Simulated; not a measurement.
`SC[O][SnH3]` and `O=COCS` differ in one atom or group.

PBE0-D4/def2-TZVP geometries, multiplicity 1. Each molecule was computed in one conformer, which needn't be the lowest.

Elements past krypton have def2 core potentials.

```json
{"property": "size of the dipole moment (ωB97M-V/def2-TZVPP) / D", "`SC[O][SnH3]`": "0.75"}
{"property": "size of the dipole moment (PBE/def2-TZVPP) / D", "`SC[O][SnH3]`": "0.58"}
{"property": "HOMO energy (B3LYP/def2-TZVPP) / eV", "`SC[O][SnH3]`": "-6.97"}
{"property": "LUMO energy (ωB97M-V/def2-TZVPP) / eV", "`SC[O][SnH3]`": "1.04"}
{"property": "HOMO energy (PBE0/def2-TZVPP) / eV", "`SC[O][SnH3]`": "-7.20"}
{"property": "LUMO energy (PBE/def2-TZVPP) / eV", "`SC[O][SnH3]`": "-1.27"}
```

(1) What does the change do to each property? (An estimate is asked.)

## Answers

(1) Computed: 
```json
{"property": "size of the dipole moment (ωB97M-V/def2-TZVPP) / D", "`O=COCS`": "1.48", "shift": "0.73"}
{"property": "size of the dipole moment (PBE/def2-TZVPP) / D", "`O=COCS`": "1.46", "shift": "0.88"}
{"property": "HOMO energy (B3LYP/def2-TZVPP) / eV", "`O=COCS`": "-7.27", "shift": "-0.30"}
{"property": "LUMO energy (ωB97M-V/def2-TZVPP) / eV", "`O=COCS`": "1.97", "shift": "0.93"}
{"property": "HOMO energy (PBE0/def2-TZVPP) / eV", "`O=COCS`": "-7.51", "shift": "-0.31"}
{"property": "LUMO energy (PBE/def2-TZVPP) / eV", "`O=COCS`": "-1.32", "shift": "-0.05"}
```

With PBE0 the HOMO falls by 0.31 eV and the LUMO rises by 0.30 eV, so the gap widens by about 0.61 eV. PBE moves the HOMO by -0.30 eV and ωB97M-V by -0.31 eV. Dipoles are sizes alone; their direction can turn.

B3LYP here is the variant with VWN-RPA as its local correlation; programs differ in this.

Positive LUMOs are unbound, so they and the gaps depend on the basis.

Wall-clock times of runs on species here (9 to 10 atoms): PBE0-D4/def2-TZVPP single point (2 runs), 2.9 to 4 s each on 2 to 4 threads; wB97M-V/def2-TZVPP single point (2 runs), 12 to 15 s each on 2 to 4 threads; B97M-V/def2-TZVPP single point, 14 s on 2 threads; PBE0-D4/def2-TZVP relaxation (2 runs), 28 to 76 s each on 2 to 4 threads; PBE0-D4/def2-TZVP vibrational analysis, 3 min on 2 threads. The processor was Arm Neoverse V1. The hosts were shared, so the times are rough. The program was a development build.
